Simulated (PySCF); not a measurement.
Averaged over atoms made equivalent by symmetry, fast rotation or ring inversion, a single conformation, gas phase, no relativistic terms. GFN2-xTB geometry; GIAO PBE0/pcSseg-1 shieldings; PySCF 2.14.

Referencing at the same level of theory: ¹H, ¹³C against TMS. Shifts are as computed. Against solution values, carbons near 30 ppm lie about +3 ppm off and those near 130 ppm about +5 ppm. Of 1211 compounds with measured shifts, 218 miss one by over three times the rms of a fit or turn the order of signals round; such compounds aren't used in these exercises. OH and NH positions are gas-phase values without hydrogen bonding to other molecules.

Problem. Order these molecules by the shift of their most shielded carbon, lowest δ first.
A. COC1=C(C)[P@@H]1=O
B. C=CCN(C)/N=C\C
C. NN=C1CCCCC1
D. FC(F)(F)p1cccc1

Solution. A (12.1 ppm, allylic methyl carbon), B (18.6 ppm, methyl carbon), C (25.4 ppm, sp3 CH2 in a ring), D (138.4 ppm, CF3 carbon).

Problem. Order these molecules by the shift of their most deshielded carbon, lowest δ first.
A. NN=C1CCCCC1
B. FC(F)(F)p1cccc1
C. COC1=C(C)[P@@H]1=O

Solution. A (144.6 ppm, C=N carbon), B (152.1 ppm, unsaturated ring CH), C (176.6 ppm, alkene carbon bearing oxygen).

Problem. How many ¹³C and ¹H signals does each give (equivalence by symmetry and fast rotation, but not about amide C–N or C=N bonds)? `C=N/N=C(\C)C(C)C`, `FC(F)(F)p1cccc1`, `NN=C1CCCCC1`, `C=CCN(C)/N=C\C`, `COC1=C(C)[P@@H]1=O`

Solution. C=N/N=C(\C)C(C)C: 5 C, 5 H; FC(F)(F)p1cccc1: 3 C, 2 H; NN=C1CCCCC1: 6 C, 6 H; C=CCN(C)/N=C\C: 6 C, 7 H; COC1=C(C)[P@@H]1=O: 4 C, 3 H.

Timing: 5 timed runs behind this (PBE0/pcSseg-1 NMR shielding; inputs of 13 to 20 atoms) took 21 to 74 s of wall time each (median 34 s), on one thread of various Arm Neoverse and Intel Xeon processors (where recorded). Some hosts were shared with other jobs, which can slow a run.
